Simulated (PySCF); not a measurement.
Calculation: PBE-D3(BJ)/def2-TZVP // BP86-D3(BJ)/def2-SVP in PySCF. Gas-phase values, no solvent. 

Reference species: [Mo(CO)5(NH3)] (neutral, multiplicity 1).

HOMO: -5.54 eV
LUMO: -2.93 eV

Changed species: [Mo(CO)6] (L = CO; the reference has L = NH3).

### Question
Predict the effect on the HOMO and LUMO.

### Answer
the HOMO drops by 0.97 eV, to -6.51 eV; the LUMO stays essentially unchanged.
